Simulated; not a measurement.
Sg100+, 6 electrons, occupied as [He] 2s2 2p2.

Calculated with a radial shooting solver on a logarithmic mesh with Libxc functionals: scalar-relativistic Kohn-Sham, SCAN, spin-polarised, spherical densities, finite nucleus; open shells are filled with parallel spins first (spin-orbit coupling, left out, can overturn this in heavy ions); meta-GGA in the generalised Kohn-Sham scheme; Fermi nuclear charge, rms radius 5.97 fm (estimated from 0.836 A^(1/3) + 0.57 fm).

Energy parts (eV):
part                       energy
total                  -542077.87
kinetic                 789933.04
electron-nucleus      -1343604.54
Hartree                  15793.01
exchange-correlation     -4199.38

Orbitals (lengths in bohr, moments of r in powers of bohr; <r^-3> diverges for s and p1/2; r(max) is where P^2 peaks):
orbital  occ.  eigenvalue (eV)    r(max)  <r^-3>
1s up       1        -180023.3  0.006068       -
1s down     1        -179938.4  0.006066       -
2s up       1        -45618.14   0.03755       -
2s down     1        -45466.09   0.03758       -
2p up       2        -38382.73   0.03348   96160

The highest occupied level is 2p up at -38383 eV. Spin moment in Bohr magnetons: 2.

Empty levels of this run are not shown, since the potential may be unsettled where no density lies.

The calculation behind this needed 0.11 s of wall time on one thread (processor not recorded).
